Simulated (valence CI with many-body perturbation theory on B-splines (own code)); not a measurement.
## Th58+: key properties

Method: valence CI with perturbative core correlation (CI+MBPT): four valence electrons over a frozen Dirac-Fock core [Ar] 3d10, a basis of 11 s, 11 p, 9 d, 7 f, 5 g, 2 h, 1 i functions for each j, with the one-electron correlation potential Σ1, the two-electron term Σ2, the three-electron term Σ3, Breit, model QED; selected CI, second order for the rest (own B-spline code, finite nucleus).

The last digits are not significant, and no measured levels were compared; by estimate large intervals hold to a few tenths of a per cent, small ones and those within an open d or f shell to about a per cent.

Levels are named by their leading jj configuration (3d3/2^4 stands for four electrons in 3d with j = 3/2), which in mixed levels can hold well under half, so a name can repeat and another be missing.

Rates and lifetimes use the calculated energies. Strong lines usually hold to 10 to 20 %, long lifetimes can be off by a factor of two.

Question: What is the ground level?

Answer: (4s^2 4p1/2^2) J=0, composition 68 % 4s2.4p2 3P + 32 % 4s2.4p2 1S.

Question: How well does LS coupling describe the low levels?

Answer: Among the lowest 20 levels the leading LS term, summed over configurations, holds 59 % on average. For single configurations the figures are 58 % in LS and 97 % in jj coupling. Terms mix most in the J = 2 level at 5647.1 × 10³ cm⁻¹, where the leading one holds 27 %.

Question: What is the ionisation energy?

Answer: 3944.7 eV; NIST lists 3943 ± 6 eV (theoretical).

Question: Where does the other parity begin?

Answer: At (4s 4p1/2^2 4p3/2) J=2, 3315.4 × 10³ cm⁻¹.

Question: What are the static dipole polarisabilities of the lowest levels?

Answer: (4s^2 4p1/2^2) J=0 0.00908 bohr³, of which the core gives 0.000779.

Question: Name the longest-lived excited levels whose lifetime is computed, and their main decay.

Answer: (4s^2 4p1/2 4p3/2) J=2 at 2226.2 × 10³ cm⁻¹ lives 103 ns, mostly by E2 to (4s^2 4p1/2^2) J=0; (4s^2 4p1/2 4p3/2) J=1 at 2181.1 × 10³ cm⁻¹ lives 8.27 ns, mostly by M1 to (4s^2 4p1/2^2) J=0; (4s^2 4p3/2 4d5/2) J=4 at 6582.8 × 10³ cm⁻¹ lives 4.94 ns, mostly by M1 to (4s^2 4p1/2 4d5/2) J=3.

The calculation behind this needed 3.4 min on one thread of Arm Neoverse V1. The host was shared, so the time is rough.
